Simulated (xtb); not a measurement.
xtb input:

```bash
xtb mol.xyz --gfn 2 --sp --chrg 0 --uhf 2
```
mol.xyz:
```
4

Nb     0.25518213     0.01137352     0.33113971
O      1.66745752    -0.74959079    -0.27256221
O     -0.49293576    -1.09630023     1.40418347
Cl    -1.16815539     0.84122434    -1.33115871
```

What final total energy does it print?

-14.45941 Eh (GFN2-xTB).
